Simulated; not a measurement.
Results of a calculation; reference values are marked as such.
All-electron atom: the silicon ion Si10+ in 1s1 2s2 2p1 (not the ground configuration).

Level of theory: scalar-relativistic Kohn-Sham, PBEsol, spin-polarised, spherical densities, point nucleus; open shells are filled with parallel spins first (a radial shooting solver on a logarithmic mesh with Libxc functionals).

Energy parts (hartree):
part                      energy
total                 -157.35075
kinetic                157.94086
electron-nucleus      -329.25693
Hartree                 22.03346
exchange-correlation    -8.06814

Orbitals (lengths in bohr, moments of r in powers of bohr; r(max) is where P^2 peaks):
1s up: occ. 1; eigenvalue (hartree) -86.55023; <r^2> 0.01559; r(max) 0.07131; <r> 0.1079
1s down: occ. 0; eigenvalue (hartree) -83.50693; <r^2> 0.01602; r(max) 0.07181; <r> 0.1092
2s up: occ. 1; eigenvalue (hartree) -17.47426; <r^2> 0.2509; r(max) 0.3959; <r> 0.4629
2s down: occ. 1; eigenvalue (hartree) -17.07240; <r^2> 0.2586; r(max) 0.4018; <r> 0.4700
2p up: occ. 1; eigenvalue (hartree) -16.61217; <r^2> 0.1915; r(max) 0.3132; <r> 0.3977
2p down: occ. 0; eigenvalue (hartree) -16.08156; <r^2> 0.2017; r(max) 0.3227; <r> 0.4084
3s up: occ. 0; eigenvalue (hartree) -6.87574; <r^2> 1.411; r(max) 1.059; <r> 1.115
3s down: occ. 0; eigenvalue (hartree) -6.77636; <r^2> 1.446; r(max) 1.073; <r> 1.129
3p up: occ. 0; eigenvalue (hartree) -6.59093; <r^2> 1.313; r(max) 1.007; <r> 1.068
3p down: occ. 0; eigenvalue (hartree) -6.46175; <r^2> 1.362; r(max) 1.027; <r> 1.088
3d up: occ. 0; eigenvalue (hartree) -6.22806; <r^2> 0.9970; r(max) 0.7902; <r> 0.9307
3d down: occ. 0; eigenvalue (hartree) -6.15435; <r^2> 1.021; r(max) 0.8019; <r> 0.9424

The highest occupied level is 2p up at -452.04 eV. The configuration is held as typed, so some empty levels lie below it. Spin moment in Bohr magnetons: 2.

The calculation behind this took 0.11 s of wall time on one thread (processor not recorded).
